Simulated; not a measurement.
A set of 12 reactions (redistribution), with CCSD(T)/CBS values in kJ/mol:

| reaction | ΔE |
| --- | --- |
| `[CH3][Mg][NH2]` + `C[Si](N)(O)[SiH3]` → `[CH3][Mg][CH3]` + `N[Si](N)(O)[SiH3]` | 5.2 |
| `O=CC(F)[SiH2]Cl` + `FBBF` → `FB[SiH2]Cl` + `O=CC(F)BF` | -20.6 |
| `F[SiH2]S[SiH](F)F` + `FC(F)(F)OBCl` → `F[SiH](F)S[SiH3]` + `FB(Cl)OC(F)(F)F` | 11.5 |
| `OP[SiH2][SeH]` + `O[SiH2]O` → `O[SiH2][SiH2][SeH]` + `OPO` | 86.2 |
| `[CH3][AlH][SiH2]Br` + `OC[SiH2]Cl` → `OC[SiH2]Br` + `[CH3][AlH][SiH2]Cl` | 7.7 |
| `[SH][Sn][SH]` + `O[SiH2]O[SiH2]F` → `[F][Sn][SH]` + `O[SiH2]O[SiH2]S` | 83.1 |
| `CN[AsH]O` + `CB(N)[SiH3]` → `N[AsH]O` + `CNB(C)[SiH3]` | 1.6 |
| `CB(S)CCl` + `C[O][SnH]([NH2])[O]C` → `CB(N)CCl` + `C[O][SnH]([SH])[O]C` | -103.8 |
| `C[N](C)[Y]([OH])[OH]` + `CO[SiH2]C` → `C[O][Y]([OH])[OH]` + `C[SiH2]N(C)C` | -36.6 |
| `C[O][Sn]([F])([F])[O]C` + `[F][Au]` → `C[O][Sn]([F])([F])[F]` + `C[O][Au]` | -33.7 |
| `C[O][InH][Br]` + `[CH3][Mg][NH2]` → `[NH2][InH][Br]` + `C[O][Mg][CH3]` | -50.1 |
| `[CH3][Mg][NH2]` + `O[SiH]1CN1` → `[NH2][Mg][OH]` + `C[SiH]1CN1` | -26.7 |

Calculated with an electronic-structure code (gas phase, PBE0-D4/def2-TZVP geometries, no zero-point term in ΔE). CBS: MP2 limit from def2 TZ/QZ plus the TZ coupled-cluster correction, frozen cores. Functionals use def2-TZVPP. B3LYP here is the variant with VWN-RPA as its local correlation; programs differ in this. def2 core potentials past Kr. For As, Au, Br, In, Mg, Se, Sn, Y outer-core shells are correlated without core-valence functions, which leaves a few kJ/mol of doubt a bond. Scalar relativity is left out up to krypton. Each species was taken in one conformer, which may not be the lowest. Close contacts that the SMILES don't draw, and that count in the energies: Br···Al 2.67 Å in `[CH3][AlH][SiH2]Br`.

(1) Give the mean, mean absolute and largest difference (level minus CCSD(T)/CBS, kJ/mol) for: PBE-D4, r2SCAN-D4, PBE0-D4, B3LYP-D4, ωB97M-V, PBE, B3LYP, HF/def2-TZVPP, SCS-MP2/def2-TZVPP, CCSD(T)/def2-TZVPP, HF/def2-QZVPP, HF/CBS(def2), MP2/CBS(def2), CCSD/CBS(def2). (Estimate.)

The largest T1 diagnostic in the set is 0.033, for `C[O][Au]` (customary mark 0.02).

CCSD(T)/CBS is a level of theory with its own doubt, and the functionals carry their triple-zeta basis error, so these figures describe this set and don't rank the functionals.

Results:

(1) The calculation gave: 
```tsv
level	mean	mean absolute	largest
PBE-D4	-3.8	6.1	-16.7
r2SCAN-D4	-2.3	4.2	-10.4
PBE0-D4	-2.8	3.6	-10.0
B3LYP-D4	-2.0	2.4	-6.3
ωB97M-V	-0.3	3.9	14.5
PBE	-3.8	5.8	-13.9
B3LYP	-1.9	2.3	-6.5
HF/def2-TZVPP	1.3	9.3	33.3
SCS-MP2/def2-TZVPP	0.5	2.1	-5.4
CCSD(T)/def2-TZVPP	0.2	2.0	-5.3
HF/def2-QZVPP	1.3	9.2	32.9
HF/CBS(def2)	1.3	9.1	32.9
MP2/CBS(def2)	0.2	3.3	-10.1
CCSD/CBS(def2)	0.0	1.8	5.9
```

Wall-clock times of runs on species here (2 to 16 atoms): PBE-D4/def2-TZVPP single point (46 runs), 0.55 to 8.5 s each on 2 to 4 threads, plus one NVIDIA H100 GPU for 7 of the runs; r2SCAN-D4/def2-TZVPP single point (46 runs), 0.9 to 13 s each on 2 to 4 threads, plus one NVIDIA H100 GPU for 7 of the runs; MP2/def2-QZVPP single point (43 runs), 2.5 to 60 s each on 2 to 4 threads, plus one NVIDIA H100 GPU for 9 of the runs; PBE0-D4/def2-TZVP vibrational analysis (33 runs), 6.5 s to 5.8 min each on 2 to 4 threads, plus one NVIDIA H100 GPU for 4 of the runs. They ran on various AMD EPYC, Arm Neoverse and Intel Xeon processors (where recorded). Some hosts and some GPUs were shared, and the program was a development build.
